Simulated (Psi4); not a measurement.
Psi4 was given this input:
```
memory 2 GB

molecule {
0 2
Cl    1.91749134    1.08808305    0.02686871
C     0.42941189    0.20599845    0.00559132
C     0.45995918   -1.18932753   -0.00994698
C    -0.74535149   -1.82144003   -0.02625037
C    -1.96476834   -1.21123403   -0.02861986
C    -1.96976300    0.18227924   -0.01290787
C    -0.77855430    0.88538438    0.00409074
H     1.39974432   -1.71796238   -0.00878045
H    -2.88891206   -1.76694332   -0.04192315
H    -2.91050420    0.71316397   -0.01405624
H    -0.78328437    1.96436688    0.01624981
}

set {
  basis sto-3g
  reference uks
}

energy('tpss')
print_variables()
```

**Question.** What is the computed dipole moment (TPSS/STO-3G (Psi4))?

**Answer.** 1.69 D

**Question.** Predict the nuclear repulsion energy, which depends only on the geometry and the nuclear charges.

**Answer.** 306.7466 Eh

**Question.** Give the <S^2> at the level TPSS/STO-3G.

**Answer.** 0.759

The dipole moment and <S^2> belong to the state on which the SCF converged, which isn't shown to be the lowest.

**Question.** Roughly what does it cost on one core?

**Answer.** around 40 core-seconds (rough).
